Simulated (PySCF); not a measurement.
Indirect couplings

Geometry:
```json
{"atom": "O1", "x (Å)": "3.827", "y (Å)": "0.010", "z (Å)": "0.359"}
{"atom": "N2", "x (Å)": "3.171", "y (Å)": "-0.650", "z (Å)": "-0.410"}
{"atom": "O3", "x (Å)": "3.600", "y (Å)": "-1.511", "z (Å)": "-1.147"}
{"atom": "C4", "x (Å)": "1.720", "y (Å)": "-0.425", "z (Å)": "-0.442"}
{"atom": "C5", "x (Å)": "0.929", "y (Å)": "-1.553", "z (Å)": "-0.652"}
{"atom": "C6", "x (Å)": "-0.455", "y (Å)": "-1.442", "z (Å)": "-0.668"}
{"atom": "C7", "x (Å)": "-1.043", "y (Å)": "-0.189", "z (Å)": "-0.499"}
{"atom": "C8", "x (Å)": "-0.252", "y (Å)": "0.941", "z (Å)": "-0.315"}
{"atom": "C9", "x (Å)": "1.141", "y (Å)": "0.839", "z (Å)": "-0.276"}
{"atom": "Br10", "x (Å)": "2.124", "y (Å)": "2.424", "z (Å)": "-0.072"}
{"atom": "H11", "x (Å)": "1.431", "y (Å)": "-2.510", "z (Å)": "-0.803"}
{"atom": "H12", "x (Å)": "-1.071", "y (Å)": "-2.330", "z (Å)": "-0.817"}
{"atom": "H13", "x (Å)": "-2.130", "y (Å)": "-0.084", "z (Å)": "-0.517"}
{"atom": "H14", "x (Å)": "-0.709", "y (Å)": "1.926", "z (Å)": "-0.203"}
```

Indirect spin–spin couplings were computed at B3LYP/pcJ-1 (pcSseg-1 on Br) (without the spin–dipole term) (PySCF) on a PBE0-D3(BJ)/def2-SVP structure, for the isolated molecule, without vibrational or relativistic corrections. Couplings are averaged over pairs made equivalent by symmetry, fast rotation or ring inversion, so a value needn't be that of the named pair in this geometry, while other rotamers aren't included; one pair stands for each set, and the list holds a selection of those of at least 0.8 Hz over up to four bonds, among pairs with at least one H atom (others weren't computed).

Isotopes: ¹³C, ¹H, ¹⁵N.

| pair | bonds | J (Hz) |
| --- | --- | --- |
| C5, H11 | 1 | 177.7 |
| C6, H12 | 1 | 173.6 |
| C7, H13 | 1 | 171.2 |
| C8, H14 | 1 | 177.4 |
| C4, H11 | 2 | -2.8 |
| C6, H13 | 2 | 1.5 |
| C7, H12 | 2 | 2.0 |
| C7, H14 | 2 | ? |
| C8, H13 | 2 | 2.6 |
| C9, H14 | 2 | ? |
| C4, H12 | 3 | ? |
| C4, H14 | 3 | ? |
| C6, H14 | 3 | 9.0 |
| C7, H11 | 3 | ? |
| C8, H12 | 3 | 8.4 |
| C9, H11 | 3 | ? |
| C9, H13 | 3 | ? |
| H11, H12 | 3 | ? |
| H12, H13 | 3 | 8.2 |
| H13, H14 | 3 | 9.3 |
| N2, H14 | 4 | -0.8 |
| C4, H13 | 4 | -1.8 |
| C5, H14 | 4 | -1.3 |
| C8, H11 | 4 | -1.1 |
| C9, H12 | 4 | -1.9 |
| H11, H13 | 4 | 1.4 |

Question: Estimate the withheld couplings, with signs.

Answer: 
- ²J(C7,H14) = 1.1 Hz (angle at C8 121°)
- ²J(C9,H14) = -2.5 Hz (angle at C8 119°)
- ³J(C4,H12) = 9.8 Hz (dihedral angle 179°)
- ³J(C4,H14) = 7.8 Hz (dihedral angle 179°)
- ³J(C7,H11) = 9.5 Hz (dihedral angle 179°)
- ³J(C9,H11) = 7.9 Hz (dihedral angle 178°)
- ³J(C9,H13) = 11.8 Hz (dihedral angle 179°)
- ³J(H11,H12) = 9.1 Hz (dihedral angle 1°)

Relativistic effects of the heavier atoms present are left out.

Run time: the PySCF run behind this (14 atoms in its input) took 57 s of wall time on one thread of Intel Xeon 6975P-C, with a peak memory of 1.5 GiB. The host was shared, so the time is rough.
